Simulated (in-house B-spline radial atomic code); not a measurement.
Ionising Ra⁴⁺ with different functionals

Computed with an all-electron radial atomic-structure program (B-spline basis): scalar-relativistic (spin-free X2C) Hamiltonian, Fermi nucleus of rms radius 5.7211 fm, spin-polarised at highest spin, spherical fractional occupations for the functionals, and exact exchange of hybrids averaged over the configuration. The ionisation energy is the difference of two self-consistent energies, [Xe] 4f14 5d10 6s2 6p4 → [Xe] 4f14 5d10 6s2 6p3, without Breit or QED terms; ε is the level of the shell that loses the electron (its least bound occupied spin orbital). There is no spin-orbit coupling in this Hamiltonian.

```json
{"method": "PBE0", "rung": "global hybrid", "ΔSCF (eV)": "54.34", "-ε(6p) (eV)": "50.48"}
{"method": "B3LYP", "rung": "global hybrid", "ΔSCF (eV)": "54.62", "-ε(6p) (eV)": "50.36"}
{"method": "TPSSh", "rung": "global hybrid", "ΔSCF (eV)": "?", "-ε(6p) (eV)": "?"}
{"method": "BHandHLYP", "rung": "global hybrid", "ΔSCF (eV)": "54.41", "-ε(6p) (eV)": "51.83"}
{"method": "r2SCAN0", "rung": "global hybrid", "ΔSCF (eV)": "54.00", "-ε(6p) (eV)": "50.39"}
{"method": "B97-1", "rung": "global hybrid", "ΔSCF (eV)": "?", "-ε(6p) (eV)": "?"}
{"method": "HSE06", "rung": "range-separated hybrid", "ΔSCF (eV)": "54.40", "-ε(6p) (eV)": "50.10"}
{"method": "wB97X", "rung": "range-separated hybrid", "ΔSCF (eV)": "54.74", "-ε(6p) (eV)": "53.17"}
{"method": "CAM-B3LYP", "rung": "range-separated hybrid", "ΔSCF (eV)": "54.69", "-ε(6p) (eV)": "52.15"}
{"method": "LC-wPBE", "rung": "range-separated hybrid", "ΔSCF (eV)": "54.46", "-ε(6p) (eV)": "53.55"}
```

(1) What does TPSSh give?

(2) What does B97-1 give?

(3) Among the functionals, which spreads more, the ΔSCF values or the orbital energies?

(4) How do they compare with the NIST value?

Results:

(1) ΔSCF 54.21 eV, and -ε(6p) = 49.58 eV.

(2) ΔSCF 54.54 eV, and -ε(6p) = 50.24 eV.

(3) The orbital energies: ΔSCF values span about 0.74 eV and the orbital energies 3.97 eV; here energy differences depend much less on the functional than eigenvalues do.

(4) NIST lists 53 eV ± 1.9 (tabulated theory, ground level to ground level). Errors run from +1.10 to +1.84 eV; all lie within about twice that uncertainty, so the table can't rank the methods.

Time and hardware: 10 timed runs behind this took 0.83 to 6.2 s of wall time each (median 1.1 s), on one thread (processor not recorded).
